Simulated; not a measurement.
```yaml
crystal:
  periodic: [false, false, false]
  atoms:
    - {symbol: C, position_ang: [-3.639929, -0.060438, -0.487786]}
    - {symbol: C, position_ang: [-3.161456, -1.290463, -0.142306]}
    - {symbol: C, position_ang: [-1.731244, -1.186253, 0.031725]}
    - {symbol: N, position_ang: [-1.028971, -2.225912, 0.364829]}
    - {symbol: C, position_ang: [0.306848, -2.298521, 0.564991]}
    - {symbol: C, position_ang: [1.256308, -1.311841, 0.471294]}
    - {symbol: C, position_ang: [3.344999, -0.332241, 0.586107]}
    - {symbol: C, position_ang: [3.344999, -0.332241, 0.536107]}
    - {symbol: C, position_ang: [2.358615, 0.692608, 0.167571]}
    - {symbol: N, position_ang: [2.586720, 1.959915, -0.088948]}
    - {symbol: C, position_ang: [1.495363, 2.690938, -0.405180]}
    - {symbol: C, position_ang: [0.207374, 2.195881, -0.470208]}
    - {symbol: C, position_ang: [-0.054079, 0.825332, -0.195160]}
    - {symbol: C, position_ang: [-1.372747, 0.259568, -0.248309]}
    - {symbol: C, position_ang: [-2.549064, 0.888166, -0.553700]}
    - {symbol: C, position_ang: [1.075867, 0.072914, 0.131615]}
    - {symbol: H, position_ang: [-4.682707, 0.189574, -0.688678]}
    - {symbol: H, position_ang: [-3.709255, -2.220601, -0.006476]}
    - {symbol: H, position_ang: [0.657870, -3.300565, 0.841179]}
    - {symbol: H, position_ang: [3.132465, -2.462864, 0.991043]}
    - {symbol: H, position_ang: [4.412255, -0.140324, 0.639366]}
    - {symbol: H, position_ang: [1.676635, 3.749342, -0.620834]}
    - {symbol: H, position_ang: [-0.608433, 2.869497, -0.735547]}
    - {symbol: H, position_ang: [-2.665974, 1.941086, -0.809472]}
basis:
  gaussian: {orbitals: def2-SVPD}
total_charge: 1
magnetization: {spin_polarized: true, initial_magnetization: 1}
hamiltonian: {xc: {name: wB97X}}
scf: {omitted_lower_state_checks: [starts]}
```

```sh
$ dft run in.yaml --threads 4 --pin off --events-out ev --progress --plain --max-ram 6963MiB
```

(1) Does this run fit into the memory that it is given?

## Answers

(1) No. It has 384 basis functions, and the program plans for 8 GiB where 7 GiB are given.

Timing: the run behind this (24 atoms in its input) lasted 16 s of wall time on 4 threads of Arm Neoverse V1. The host was shared, and the program was a development build.
